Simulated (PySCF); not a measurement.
H4Cl2Ga2, singlet, at a GFN2-xTB geometry (such geometries of metal compounds can be far from the true shape). Base run: DF-HF/6-31G run with PySCF.

PySCF was given this input:
```python
from pyscf import gto, scf

mol = gto.M(
    atom='''
Ga    1.628237   -0.000363   -0.006191
Ga   -1.628237    0.000363    0.006191
Cl    0.000328    1.601139   -0.007613
H     2.365932    0.005961    1.355744
H     2.355551   -0.007014   -1.373697
Cl   -0.000328   -1.601139    0.007613
H    -2.355551    0.007014    1.373697
H    -2.365932   -0.005961   -1.355744
''',
    basis='6-31g',
    charge=0,
    spin=0,
    verbose=4,
)

mf = scf.RHF(mol)
mf = mf.density_fit(auxbasis='def2-universal-jkfit')
mf.kernel()
```

Each row names what was changed in the base input (with any setting that the change needs).

| change | basis functions | E (Eh) | HOMO (eV) | HOMO-LUMO gap (eV) |
|---|---|---|---|---|
| base | 88 | -4767.17798 | -11.59 | 13.23 |
| basis = 3-21G | 78 | ? | ? | ? |
| basis = pcseg-0 | 78 | -4761.82266 | -11.77 | 13.74 |
| basis = pc-1 | 110 | -4767.67804 | -11.47 | 13.40 |
| basis = def2-SVP | 120 | -4767.15360 | -11.38 | 13.50 |
| basis = 6-31G** | 120 | ? | -11.36 | ? |
| basis = def2-SVPD | 162 | -4767.16557 | -11.37 | 12.96 |
| basis = aug-cc-pVDZ | 162 | -4767.88252 | -11.33 | 12.03 |
| basis = aug-pcseg-1 | 162 | -4767.36335 | -11.38 | 12.09 |
| basis = 6-311G** | 164 | -4767.86130 | -11.41 | 13.06 |
| basis = pcseg-2 | 210 | ? | -11.37 | ? |
| basis = cc-pVTZ | 210 | ? | -11.36 | ? |
| basis = cc-pV(T+d)Z | 220 | -4768.05642 | -11.35 | 13.30 |

What belongs in the gaps?


- basis = 3-21G, E (Eh): -4744.69256
- basis = 3-21G, HOMO (eV): -11.55
- basis = 3-21G, HOMO-LUMO gap (eV): 13.37
- basis = 6-31G**, E (Eh): -4767.32254
- basis = 6-31G**, HOMO-LUMO gap (eV): 13.16
- basis = pcseg-2, E (Eh): -4767.98218
- basis = pcseg-2, HOMO-LUMO gap (eV): 13.11
- basis = cc-pVTZ, E (Eh): -4768.05554
- basis = cc-pVTZ, HOMO-LUMO gap (eV): 13.31

Totals compare only among sets that treat the same electrons; sets with core potentials leave the core out.
